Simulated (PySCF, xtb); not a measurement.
C₅H₆N, SMILES c1cc[nH+]cc1, charge +1.

GFN2-xTB (xtb 6.7.1) at its own geometry gives an orbital gap of 4.19 eV.

Geometry: PBE0-D3(BJ)/def2-SVP. The isomer is the one that the SMILES or the coordinates give; other isomers of the formula were not compared.

Problem. What does PBE0/def2-TZVP in PySCF give? (The exact figures need the calculation; the answer reports its results.)

Solution. gap 6.39 eV (levels -13.38 and -7.00 eV).
